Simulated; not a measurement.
Results of a calculation; reference values are marked as such.
Se7+, configuration [Ar] 3d9. Level of theory: scalar-relativistic Kohn-Sham, PBE, spin-polarised, spherical densities, finite nucleus; open shells are filled with parallel spins first; Fermi nuclear charge, rms radius 4.14 fm (a radial shooting solver on a logarithmic mesh with Libxc functionals).

X-ray form factor f0, the Fourier transform of the density (f0(0) = 27):

sin(theta)/lambda (1/angstrom),f0 (electrons)
0.05,26.867
0.1,26.475
0.15,25.841
0.2,24.996
0.25,23.975
0.3,22.819
0.4,20.272
0.5,17.663
0.6,15.226
0.8,11.330
1,8.814
1.25,7.052
1.5,6.073
2,4.770

Cost: the calculation behind this took 0.16 s on one thread (processor not recorded).
